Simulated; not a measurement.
`C[SiH2][Al]1[CH2][SiH2]1` + `C[SiH](F)S` → `[SH][Al]1[CH2][SiH2]1` + `C[SiH2][SiH](C)F`  (redistribution)

Calculated with an electronic-structure code (gas phase, PBE0-D4/def2-TZVP geometries, no zero-point term in ΔE). CCSD(T)/CBS adds triple-zeta CCSD(T) − MP2 to the extrapolated MP2 energy (def2 sets, frozen cores). Functionals use def2-TZVPP. Each species was taken in one conformer, which may not be the lowest.

```csv
level,ΔE (kcal/mol),difference from CCSD(T)/CBS
PBE-D4,-6.2,0.3
r2SCAN-D4,-6.6,-0.1
ωB97X-V,-6.7,-0.2
ωB97M-V,-6.6,-0.1
B2PLYP,-6.9,-0.4
PBE,-6.1,0.4
r2SCAN,-6.5,0.0
PBE0,-6.0,0.5
HF/def2-TZVPP,-7.2,-0.7
MP2/def2-TZVPP,-6.7,-0.2
CCSD/def2-TZVPP,-6.6,-0.1
HF/def2-QZVPP,-7.0,-0.5
MP2/def2-QZVPP,-6.7,-0.2
SCS-MP2/def2-QZVPP,-6.9,-0.4
MP2/CBS(def2),-6.7,-0.2
CCSD/CBS(def2),-6.6,-0.1
CCSD(T)/CBS,-6.5,0
```

Largest T1 diagnostic among the species: 0.013.

CCSD(T)/CBS has its own doubt, a few kJ/mol and more with outer-core shells, so smaller differences from it don't rank the levels.

Wall times of runs on species here (9 to 14 atoms): PBE-D4/def2-TZVPP single point (4 runs), 1.6 to 4.5 s each; CCSD(T)/def2-TZVPP single point (4 runs), 37 s to 15 min each. They ran on 2 to 4 threads of various AMD EPYC and Arm Neoverse processors (where recorded). Some hosts were shared, and the program was a development build.
